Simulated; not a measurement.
The platinum ion Pt64+, configuration [Ne] 3s2 3p2. Calculated with a radial shooting solver on a logarithmic mesh with Libxc functionals: non-relativistic Kohn-Sham, TPSS, spin-polarised, spherical densities, point nucleus; open shells are filled with parallel spins first (spin-orbit coupling, left out, can overturn this in heavy ions); meta-GGA in the generalised Kohn-Sham scheme; relativity is left out, which matters for an element this heavy.

Normalised radial functions P(r) = r R(r), r in bohr:

r,2s down,2p down,3s up
0.002114,0.8240,0.0412,0.4272
0.002365,0.9030,0.0510,0.4680
0.002645,0.9871,0.0631,0.5115
0.002935,1.0694,0.0768,0.5540
0.003283,1.1621,0.0948,0.6019
0.003642,1.2512,0.1152,0.6478
0.004074,1.3493,0.1417,0.6983
0.004557,1.4482,0.1740,0.7490
0.005056,1.5390,0.2101,0.7953
0.005656,1.6332,0.2568,0.8432
0.006275,1.7147,0.3087,0.8842
0.007019,1.7925,0.3753,0.9229
0.007851,1.8556,0.4546,0.9533
0.008711,1.8963,0.5415,0.9716
0.009744,1.9155,0.6510,0.9777
0.01081,1.9047,0.7692,0.9677
0.01209,1.8556,0.9161,0.9361
0.01342,1.7691,1.0720,0.8843
0.01501,1.6251,1.2619,0.8006
0.01679,1.4220,1.4749,0.6846
0.01863,1.1761,1.6927,0.5457
0.02083,0.8465,1.9469,0.3613
0.02312,0.4804,2.1977,0.1584
0.02586,0.0251,2.4783,-0.0909
0.02892,-0.4851,2.7613,-0.3655
0.03209,-0.9952,3.0170,-0.6337
0.0359,-1.5646,3.2718,-0.9221
0.03983,-2.0894,3.4763,-1.1724
0.04455,-2.6212,3.6463,-1.4004
0.04943,-3.0549,3.7432,-1.5504
0.05529,-3.4249,3.7679,-1.6191
0.06185,-3.6650,3.6993,-1.5665
0.06862,-3.7521,3.5478,-1.3924
0.07676,-3.6904,3.2927,-1.0620
0.08517,-3.4925,2.9800,-0.6281
0.09526,-3.1471,2.5801,-0.0475
0.1066,-2.6992,2.1413,0.6066
0.1182,-2.2319,1.7266,1.2259
0.1322,-1.7206,1.3020,1.8370
0.1467,-1.2777,0.9512,2.2898
0.1641,-0.8682,0.6375,2.5957
0.1836,-0.5472,0.3978,2.6789
0.2037,-0.3309,0.2391,2.5582
0.2278,-0.1760,0.1267,2.2499
0.2528,-0.0893,0.0643,1.8535
0.2828,-0.0385,0.0278,1.3835
0.3138,-0.0158,0.0114,0.9717
0.3509,-0.0053,0.0038,0.6039
0.3925,-0.0015,0.0011,0.3369
0.4356,-0.0004,0.0003,0.1763
0.4872,-0.0001,0.0001,0.0774
0.5406,0.0000,0.0000,0.0317
0.6046,0.0000,0.0000,0.0104

2s down: eigenvalue -16888.4 eV, 1 radial node at r = 0.0260 bohr, <r> = 0.0806 bohr, 90 % of the charge inside 0.123 bohr. 2p down: eigenvalue -16485.6 eV, 0 radial nodes, <r> = 0.0681 bohr, 90 % of the charge inside 0.110 bohr. 3s up: eigenvalue -7027.3 eV, 2 radial nodes at r = 0.0249, 0.0961 bohr, <r> = 0.189 bohr, 90 % of the charge inside 0.273 bohr.

The calculation behind this took 0.1 s (wall time) on one thread (processor not recorded).
